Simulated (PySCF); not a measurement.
Molecule: `InChI=1S/C2H10BP/c1-4(2)3/h4H,1-3H3`.

Atoms are numbered as in `[BH3-:1][PH+:2]([CH3:3])[CH3:4]`. Each H is labelled by its parent atom.

Geometry PBE0-D3(BJ)/def2-SVP throughout; GIAO in PySCF 2.14.0 with density-fitted response routines, gas phase, one conformer, non-relativistic; equivalent atoms averaged; basis pcSseg-2.

(1) How do the shifts δ (against BF3·OEt2, H3PO4, TMS at the same level) depend on the functional? (ppm; last column core-seconds on 1 thread of an x86-64 server CPU, shared host)

(2) Which nucleus moves most, in ppm?

Answers

(1) 
```tsv
functional	kind	B1	P2	C3/C4	H(P2)	H(C3)/H(C4)	H(B1)	core-s
WP04	global hybrid	-41.5	-5.6	10.9	4.49	1.21	0.59	58
B97-2	global hybrid	-45.5	-34.7	10.6	4.85	1.21	0.81	74
BHandHLYP	global hybrid	-42.4	-27.1	9.8	4.63	1.20	0.76	66
CAM-B3LYP	range-separated hybrid	-46.3	-32.9	10.3	4.77	1.19	0.81	84
wB97X-D	range-separated hybrid	-46.6	-39.7	10.3	4.79	1.18	0.83	73
LC-wPBE	range-separated hybrid	-50.0	-53.5	9.5	4.71	1.16	0.77	120
```

(2) P2 (phosphorus bonded to 2 C, B, H): from -53.5 ppm with LC-wPBE to -5.6 ppm with WP04. The smallest spread is 0.05 ppm, at H(C3)/H(C4). Proton shifts span only some 12 ppm, so a few tenths of a ppm matter as much there as several ppm in carbon.
